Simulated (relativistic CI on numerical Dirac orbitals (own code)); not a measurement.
**Slater and spin-orbit integrals, Lr XVII**

These numbers are calculated, not measured: Dirac-Coulomb-Breit CI, KLI orbitals optimised for each configuration, model QED (radiative potential, 1s self-energy scaled to tabulated hydrogen-like ionisation energies), unscaled Slater integrals (own radial code, finite nucleus).

Slater integrals F^k, G^k are unscaled and averaged over j, outside the closed core [Kr] 4d10 4f14 5p6 5d10; ζ comes from projecting the Hamiltonian with its Breit term on Σ l·s of the shell.

- 5s2.5f7.6s2: F^2(5f,5f) = 128910, F^4(5f,5f) = 86889, F^6(5f,5f) = 64932, ζ(5f) = 7721.8 cm⁻¹; <r>(5f) = 0.7956, <r^2>(5f) = 0.723 (bohr units).
- 5s2.5f9: F^2(5f,5f) = 127780, F^4(5f,5f) = 86083, F^6(5f,5f) = 64299, ζ(5f) = 7450.9 cm⁻¹; <r>(5f) = 0.803, <r^2>(5f) = 0.7364 (bohr units).
- 5s2.5f8.6s: F^2(5f,5f) = 128330, F^4(5f,5f) = 86476, F^6(5f,5f) = 64608, ζ(5f) = 7585.7, G^3(5f,6s) = 55026 cm⁻¹; <r>(5f) = 0.7994, <r^2>(5f) = 0.7298, <r>(6s) = 1.027, <r^2>(6s) = 1.169 (bohr units).

Averages of the first 7 configurations, taken without configuration mixing, which lowers the lowest level and can move excited configurations by several eV; other configurations of the list can lie among them:

```
  Configuration  Parity  States  Average energy above the lowest level (eV)
    5s2.5f7.6s2     odd    3432                                        17.5
        5s2.5f9     odd    2002                                        91.4
     5s2.5f8.6s    even    6006                                        53.5
 5s2.5f6.6s2.7s    even    6006                                       133.2
5s2.5f5.6s2.7s2     odd    2002                                       257.0
    5s2.5f7.7s2     odd    3432                                       321.6
        5f9.6s2     odd    2002                                      1077.8
```

Run time: the calculation behind this took 1.5 s of wall time on one thread (processor not recorded).
